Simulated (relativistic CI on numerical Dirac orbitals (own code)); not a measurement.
# Energy levels of Ac⁷³⁺

Method of calculation: Dirac-Coulomb-Breit CI, orbitals from a KLI potential per configuration, QED by a radiative potential, unscaled Slater integrals (own radial code, finite nucleus).

CI space (outside the closed core [Ne]): 3s²3p⁴, 3s²3p³3d, 3s3p⁵, 3p⁶, 3s3p⁴3d, 3s3p³3d², 3p⁵3d, 3s²3p²3d4p, 3s²3p³4s, 3s3p³3d4s, 3p⁵4s, 3s²3p³4p, 3p⁵4p, 3s²3p³4d, 3s²3p³4f, 3s3p⁴4s, 3p⁴3d4p, 3s3p⁴4p, 3s3p⁴4d, 3s3p⁴4f, 3s²3p³5s, 3s²3p²4s4p, 3s²3p³5p, 3s²3p³5d, 3s²3p³5f, 3s²3p³5g, 3s3p³4s², 3s3p⁴5s, 3s²3p²3d², 3s²3p3d³, 3s3p²3d³, 3s²3p3d²4s, 3s²3p3d²4p, 3s²3p3d²4d, 3p⁴3d², 3p³3d³, 3p³3d²4s, 3p³3d²4p, 3p³3d²4d, 3s²3p²3d4s, 3s3p²3d²4s, 3s²3p3d4s², 3s²3p3d4s4p, 3s²3p3d4s4d, 3p⁴3d4s, 3p³3d4s², 3p³3d4s4p, 3p³3d4s4d, 3s²3p²4s², 3s3p²3d4s², 3s²3p4s²4p, 3s²3p4s²4d, 3s²3p²4p², 3s²3p3d4p², 3s3p²3d4p², 3s²3p4s4p², 3s²3p4p³, 3s²3p4p²4d, 3s3p³4s4p, 3s3p²3d4s4p, 3s3p²4s²4p, 3s3p²4s4p², 3s3p²4s4p4d. Double excitations out of closed p, d and f shells are left out; levels of such configurations are missing from the list, as are those of other unlisted configurations, and high levels can miss mixing partners. These lack a partner that the ground configuration has and come out too high: 3s²3p³4f, 3s3p⁴4p, 3s3p⁴4d, 3s3p⁴4f, 3s²3p³5s.

The lowest level is 3s²3p⁴ ³P2, with 67 % of that term; Hund's rules for 3s²3p⁴ give ³P with J = 2, in agreement.

| No. | Configuration | Term | J | E (eV) | % | Landé g | Lifetime (s) |
| --- | --- | --- | --- | --- | --- | --- | --- |
| 1 | 3s²3p⁴ | ³P | 2 | 0.00 | 67 | 1.318 |  |
| 2 | 3s²3p⁴ | ¹S | 0 | 25.53 | 65 |  | 4.59e-02 |
| 3 | 3p³(2P°)3d | ³D° | 2 | 298.28 | 32 | 1.038 | 6.49e-11 |
| 4 | 3p³(2P°)3d | ³D° | 1 | 309.88 | 35 | 1.074 | 2.88e-11 |
| 5 | 3p³(2P°)3d | ³F° | 3 | 309.89 | 27 | 1.063 | 1.99e-10 |
| 6 | 3p³(2P°)3d | ³P° | 0 | 310.11 | 64 |  | 3.34e-01 |
| 7 | 3p³(2P°)3d | ³F° | 4 | 491.43 | 51 | 1.237 | 2.86e-08 |
| 8 | 3p³(2D°)3d | ³D° | 2 | 502.35 | 34 | 1.212 | 2.19e-12 |
| 9 | 3p³(2P°)3d | ³D° | 3 | 524.95 | 46 | 1.206 | 7.43e-13 |
| 10 | 3p³(4S°)3d | ³D° | 1 | 540.31 | 32 | 1.060 | 1.16e-12 |
| 11 | 3p²(1S)3d²(3F) | ³F | 2 | 610.02 | 41 | 0.760 | 2.09e-11 |
| 12 | 3p²(3P)3d²(1S) | ³P | 0 | 643.31 | 59 |  | 1.50e-11 |
| 13 | 3p²(1S)3d²(3F) | ³F | 3 | 810.64 | 33 | 1.065 | 1.37e-12 |
| 14 | 3p²(1S)3d²(3P) | ³P | 2 | 824.64 | 23 | 1.157 | 1.23e-12 |
| 15 | 3p²(1S)3d²(1G) | ¹G | 4 | 830.21 | 26 | 1.042 | 1.18e-12 |
| 16 | 3p²(1S)3d²(3P) | ³P | 1 | 831.89 | 38 | 1.492 | 1.16e-12 |
| 17 | 3s²3p⁴ | ³P | 1 | 864.14 | 99 | 1.483 | 1.28e-10 |
| 18 | 3s²3p⁴ | ¹D | 2 | 875.58 | 67 | 1.139 | 1.24e-10 |
| 19 | 3p²(1S)3d²(3F) | ³F | 4 | 1022.21 | 32 | 1.173 | 7.02e-13 |
| 20 | 3p²(1S)3d²(3P) | ³P | 2 | 1034.81 | 22 | 1.192 | 6.13e-13 |
| 21 | 3p²(3P)3d²(1S) | ³P | 0 | 1068.54 | 62 |  | 5.46e-13 |
| 22 | 3s3p⁵ | ³P° | 2 | 1112.98 | 84 | 1.451 | 2.54e-13 |
| 23 | 3s3p⁵ | ¹P° | 1 | 1133.87 | 27 | 1.175 | 3.58e-13 |
| 24 | 3p³(2D°)3d | ³F° | 2 | 1149.20 | 44 | 1.025 | 6.81e-11 |
| 25 | 3p³(4S°)3d | ⁵D° | 0 | 1151.31 | 55 |  | 3.12e-11 |
| 26 | 3p³(2D°)3d | ³D° | 1 | 1155.98 | 38 | 1.023 | 4.08e-13 |
| 27 | 3p³(2D°)3d | ³G° | 3 | 1159.08 | 37 | 1.051 | 4.26e-12 |
| 28 | 3p³(2D°)3d | ³G° | 4 | 1167.86 | 50 | 1.032 | 7.58e-10 |
| 29 | 3p³(2P°)3d | ³F° | 2 | 1186.48 | 68 | 0.788 | 1.05e-12 |
| 30 | 3p³(2D°)3d | ³D° | 3 | 1204.57 | 35 | 1.152 | 7.63e-14 |

Energies count from the lowest computed level; ° marks odd parity; lifetimes are radiative, by E1, M1, E2, M2, E3 decay to levels of this space only. Percentages are summed over parent terms; the parents shown are those of the largest component, closed shells are left out there.

The mean weight of the leading LS term, summed over parents, in these 30 levels is 47 %, and that of the leading jj configuration (from the same eigenvectors) 96 %, so jj coupling describes them better and the LS labels are nominal.

At this charge energies of transitions that change n are usually good to better than 1 %, and those within a shell (Δn = 0) to a few per cent.

LS names give the leading component of a level, which can be under half, so a name can repeat, a term be missing and a line seem to break the LS rules.

The calculation behind this took 14 s of wall time on one thread of Intel Xeon Platinum 8488C (Sapphire Rapids). The host was shared, so the time is rough.
